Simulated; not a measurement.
Species: Cm III. Configuration: [Rn] 5f8. Method: scalar-relativistic Kohn-Sham, PBEsol, spin-unpolarised, spherical densities, finite nucleus; Fermi nuclear charge, rms radius 5.8153 fm; computed with a radial shooting solver on a logarithmic mesh with Libxc functionals. Some entries of the table are withheld. Estimate them.

orbital  occ.  eigenvalue (hartree)  r(max) (bohr)  <1/r> (bohr^-1)
1s          2             -4728.574       0.007513            132.5
2s          2             -899.3077        0.04520            31.28
2p          6             -736.1671        0.03909            25.51
3s          2             -230.5183            (1)            11.49
3p          6             -185.6718         0.1321            9.878
3d         10             -149.1545            (2)            9.117
4s          2             -60.51487         0.2850            5.028
4p          6             -45.88343            (3)            4.375
4d         10                   (4)            (5)            3.951
4f         14             -17.60399         0.2662            3.613
5s          2             -14.04261         0.5852            2.303
5p          6              -9.41609         0.6523            1.973
5d         10              -4.77839         0.7318            1.648
6s          2              -2.44223          1.238           0.9740
6p          6              -1.36792          1.498           0.7585
5f          8                   (6)         0.9260            1.062

Answer. 
(1) 3s r(max) (bohr): 0.1283
(2) 3d r(max) (bohr): 0.1082
(3) 4p r(max) (bohr): 0.3066
(4) 4d eigenvalue (hartree): -31.99995
(5) 4d r(max) (bohr): 0.3092
(6) 5f eigenvalue (hartree): -0.62025

The calculation behind this needed 0.22 s on one thread (processor not recorded).
